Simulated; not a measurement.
Computed order of ionisation of protactinium. At each step one electron was removed from each of the four highest sub-shells of the ion before, moves of one valence electron (up to charge 6) and the configuration listed by NIST were tried, and the lowest configuration was kept. Code: a radial shooting solver on a logarithmic mesh with Libxc functionals. Model: Dirac Kohn-Sham, BLYP, spin-unpolarised, spherical densities, finite nucleus; Fermi nuclear charge, rms radius of each element as measured or else 0.836 A^(1/3) + 0.57 fm. Sub-shells are occupied by j as written (lower j first in brackets).

| species | lowest configuration found | NIST configuration | margin to the next tried (eV) | IE (eV) | NIST IE (eV) | kind |
|---|---|---|---|---|---|---|
| Pa | [Rn] 5f(5/2: 2, 7/2: 0) 6d(3/2: 1, 5/2: 0) 7s2 | same | 0.743 | 5.471 | 5.9 | semi-emp. |
| Pa+ | [Rn] 5f(5/2: 2, 7/2: 0) 7s2 | same | 0.960 | 12.458 | 11.9 | semi-emp. |
| Pa2+ | [Rn] 5f(5/2: 2, 7/2: 0) 7s1 | [Rn] 5f(5/2: 2, 7/2: 0) 6d(3/2: 1, 5/2: 0) lies 0.292 eV higher | 0.292 | 18.451 | 18.6 | semi-emp. |
| Pa3+ | [Rn] 5f(5/2: 2, 7/2: 0) | same | 2.903 | 30.939 | 30.9 | semi-emp. |
| Pa4+ | [Rn] 5f(5/2: 1, 7/2: 0) | same | 6.435 | 45.386 | 44.3 | theory |
| Pa5+ | [Rn] | same | 14.527 | 73.312 | 72 | theory |
| Pa6+ | [Hg] 6p(1/2: 2, 3/2: 3) | same | 10.487 | 86.026 | 85 | theory |
| Pa7+ | [Hg] 6p(1/2: 2, 3/2: 2) | same | 11.029 | 99.099 | 99 | theory |
| Pa8+ | [Hg] 6p(1/2: 2, 3/2: 1) | same | 11.585 | 112.50 | 111 | theory |
| Pa9+ | [Hg] 6p(1/2: 2, 3/2: 0) | same | 12.154 | 138.95 | 137 | theory |
| Pa10+ | [Hg] 6p(1/2: 1, 3/2: 0) | same | 20.364 | 154.20 | 153 | theory |
| Pa11+ | [Hg] | same | 20.843 | 191.07 | 187 | theory |
| Pa12+ | [Xe] 4f14 5d10 6s1 | same | 61.800 | 207.93 | 203 | theory |
| Pa13+ | [Xe] 4f14 5d10 | same | 64.417 | 292.19 | 292 | theory |

Reference values: NIST Atomic Spectra Database (exp. = measured, semi-emp. = semi-empirical, theory = theoretical value adopted there). Spin polarisation and multiplet splitting are left out, so open shells lie too high by an amount that depends on their filling.

Beside tabulated values, note that spin-unpolarised runs miss the spin-polarisation part of the exchange energy of open shells.

Time and hardware: 15 timed runs behind this needed 0.17 to 3.8 s of wall time each (median 0.18 s), on one thread (processor not recorded).
